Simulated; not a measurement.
Values are calculated unless marked as measured or tabulated.
Q: Species: At2+. Configuration: [Hg] 6p3. Code: a radial shooting solver on a logarithmic mesh with Libxc functionals. Model: scalar-relativistic Kohn-Sham, PBE, spin-polarised, spherical densities, finite nucleus; open shells are filled with parallel spins first (spin-orbit coupling, left out, can overturn this in heavy ions); Fermi nuclear charge, rms radius 5.5391 fm; hard spherical wall at 8 bohr. Some entries of the table are withheld. Estimate them.

orbital,occ.,eigenvalue (Ry),<r^2> (bohr^2)
1s up,1,-7046.784,0.0003253
1s down,1,-7046.779,0.0003253
2s up,1,-1278.793,0.004911
2s down,1,-1278.791,0.004911
2p up,3,-1088.303,0.004236
2p down,3,-1088.299,0.004236
3s up,1,-313.0854,0.03151
3s down,1,-313.0825,0.03151
3p up,3,-259.0107,0.03294
3p down,3,-259.0074,0.03294
3d up,5,-206.2533,0.02731
3d down,5,-206.2503,0.02731
4s up,1,-74.81040,0.1489
4s down,1,-74.80555,0.1489
4p up,3,-57.09231,0.1713
4p down,3,-57.08714,0.1713
4d up,5,-37.32578,0.1903
4d down,5,-37.31995,0.1903
4f up,7,-15.70209,0.2071
4f down,7,-15.69555,0.2070
5s up,1,-15.09983,0.6960
5s down,1,-15.08568,0.6959
5p up,3,-9.99020,0.9012
5p down,3,-9.97591,0.8990
5d up,5,-4.31632,1.444
5d down,5,-4.28307,1.417
6s up,1,-2.79549,4.003
6s down,1,-2.64253,3.940
6p up,3,-1.76503,6.153
6p down,0,-1.59103,6.258
7s up,0,-0.83036,(1)
6d up,0,(2),13.45
7s down,0,-0.72314,(3)
6d down,0,(4),14.27
5f up,0,-0.42812,13.24
5f down,0,-0.29515,14.45

A: 
(1) 7s up <r^2> (bohr^2): 18.40
(2) 6d up eigenvalue (Ry): -0.77990
(3) 7s down <r^2> (bohr^2): 18.75
(4) 6d down eigenvalue (Ry): -0.64312

Time and hardware: the run behind this needed 0.39 s of wall time on one thread (processor not recorded).
